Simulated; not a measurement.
Isoelectronic series with 33 electrons, all held in the configuration [Ar] 3d10 4s2 4p3, which need not be the ground one along the series. Calculated with a radial shooting solver on a logarithmic mesh with Libxc functionals: scalar-relativistic Kohn-Sham, r2SCAN, spin-polarised, spherical densities, finite nucleus; open shells are filled with parallel spins first (spin-orbit coupling, left out, can overturn this in heavy ions); meta-GGA in the generalised Kohn-Sham scheme; Fermi nuclear charge, rms radius of each element as measured or else 0.836 A^(1/3) + 0.57 fm. Total energies (hartree) and mean radii <r> (bohr) (* marks an orbital that is empty in some or all of the ions):

ion    E (hartree)  4d down*  4d up*  4p down*   4p up  4s down   4s up  3d down
No69+  -32195.8824    0.2569  0.2575    0.2606  0.2608   0.2460  0.2463   0.1183
Rf71+  -33769.6015    0.2502  0.2509    0.2537  0.2539   0.2385  0.2388   0.1154
Sg73+  -35400.8376    0.2439  0.2445    0.2471  0.2473   0.2313  0.2316   0.1127
Hs75+  -37092.1938    0.2378  0.2385    0.2407  0.2410   0.2243  0.2247   0.1101
Ds77+  -38844.5271    0.2321  0.2327    0.2347  0.2350   0.2176  0.2179   0.1076
Cn79+  -40664.4525    0.2266  0.2272    0.2289  0.2292   0.2111  0.2114   0.1052
Fl81+  -42553.9696    0.2213  0.2220    0.2233  0.2236   0.2048  0.2051   0.1029
Lv83+  -44518.1067    0.2163  0.2169    0.2180  0.2183   0.1986  0.1990   0.1007

Cost: 8 timed runs behind this took 0.21 to 0.24 s of wall time each (median 0.23 s), on one thread (processor not recorded).
